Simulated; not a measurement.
```yaml
crystal:
  periodic: [false, false, false]
  atoms:
    - {symbol: C, position_ang: [-1.153048, 1.332657, -0.791825]}
    - {symbol: Al, position_ang: [-0.450910, -0.346814, -0.057467]}
    - {symbol: C, position_ang: [1.322756, -0.979841, -0.651969]}
    - {symbol: O, position_ang: [0.079012, 0.153951, 1.856749]}
    - {symbol: H, position_ang: [-1.520006, 1.190408, -1.814545]}
    - {symbol: H, position_ang: [-1.993216, 1.722815, -0.208619]}
    - {symbol: H, position_ang: [-0.390352, 2.117173, -0.837100]}
    - {symbol: H, position_ang: [-1.513642, -1.461263, 0.422014]}
    - {symbol: H, position_ang: [1.281227, -1.323914, -1.691485]}
    - {symbol: H, position_ang: [1.702151, -1.825749, -0.067464]}
    - {symbol: H, position_ang: [2.082766, -0.189432, -0.627782]}
    - {symbol: H, position_ang: [-0.435830, -0.386406, 2.466792]}
    - {symbol: H, position_ang: [1.009691, -0.038183, 2.017401]}
basis:
  gaussian: {orbitals: x2c-TZVPPall, final_grid: {core_spheres: 5, valence_spheres: 4, degree: 11}}
hamiltonian: {xc: {name: wPBEh}}
scf: {lower_state_search: light}
kpoints: {mp_grid: {grid: [2, 2, 2]}}
```

```sh
$ dft run in.yaml --threads 2 --pin off --events-out ev --progress --plain --max-ram 32768MiB --backend cpu
```

Output, abridged:

```
Error: invalid value for `basis.gaussian`: such a run doesn't read kpoints; remove what it names
```

In this input the input holds a key that doesn't belong there. The program refused the input.
